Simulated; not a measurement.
C2H10BNSi can be A, `CNB[SiH2]C`, or B, `CBN(C)[SiH3]`.

Program: an electronic-structure code. Geometries: PBE0-D4/def2-TZVP. ΔE: electronic, gas phase. CCSD(T)/CBS is the MP2 limit (def2-TZVPP, def2-QZVPP) plus CCSD(T) − MP2 in def2-TZVPP, frozen cores. DFT in def2-TZVPP. B3LYP here is the variant with VWN-RPA as its local correlation; programs differ in this. Each species was taken in one conformer, which may not be the lowest.

**Question.** Which isomer does CCSD(T)/CBS put lower? Give the gap. (Best estimate.)

**Answer.** The program gave: B, by 53.2 kJ/mol.

**Question.** Give E(B) − E(A) in kJ/mol with BLYP-D4, CCSD(T)/def2-TZVPP, B2PLYP, PBE0-D4, LDA (SPW92), MP2/def2-TZVPP, B3LYP-D4. (An estimate is asked.)

**Answer.** The program gave: BLYP-D4 -48.9, CCSD(T)/def2-TZVPP -53.5, B2PLYP -53.1, PBE0-D4 -42.8, LDA (SPW92) -44.0, MP2/def2-TZVPP -60.6, B3LYP-D4 -52.0. None reverses the order clearly.

**Question.** Does the order hold for the free energy at 298.15 K (harmonic terms from PBE0-D4)? (Best estimate.)

**Answer.** Computed: Yes: G(B) − G(A) = -61.0 kJ/mol, for one conformer each.

Largest T1 diagnostic: 0.013.

From BLYP to BHLYP (50 % exact exchange), in def2-TZVPP and without D4, E(B) − E(A) moves by −13.6 kJ/mol. Leaving LDA and LC-ωPBE aside and taking each functional with its dispersion term where it has one, the values, not all of them listed here, spread over 21.5 kJ/mol, from BHLYP-D4 to PBE-D4. LDA lies −9.6 kJ/mol from PBE without D4.

Wall times of runs on species here (15 atoms): BLYP-D4/def2-TZVPP single point (2 runs), 2 to 2.6 s each; PBE0-D4/def2-TZVPP single point (2 runs), 2.7 to 3.5 s each; PBE0-D4/def2-TZVP relaxation (2 runs), 21 s each; CCSD(T)/def2-TZVPP single point (2 runs), 6.9 to 9.7 min each. They ran on 4 threads of AMD EPYC 7B13 or Intel Xeon Platinum 8581C. The hosts were shared with other jobs. The program was a development build.
